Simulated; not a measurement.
O, charge +1, quartet.

Here is a job for the program.
Input:
```yaml
crystal:
  periodic: [false, false, false]
  atoms:
    - {symbol: O, position_ang: [0.00000000, 0.00000000, 0.00000000]}
basis:
  gaussian:
    orbitals: aug-cc-pVDZ
hamiltonian:
  xc: b3lyp
total_charge: 1
magnetization: {spin_polarized: true, initial_magnetization: 3}
```

### Question
What does this run give for the <S^2>, number of basis functions, total energy?

### Answer

```
Item                             Value
-------------------------  -----------
<S^2>                            3.752
number of basis functions           23
total energy               -74.5574 Eh
```
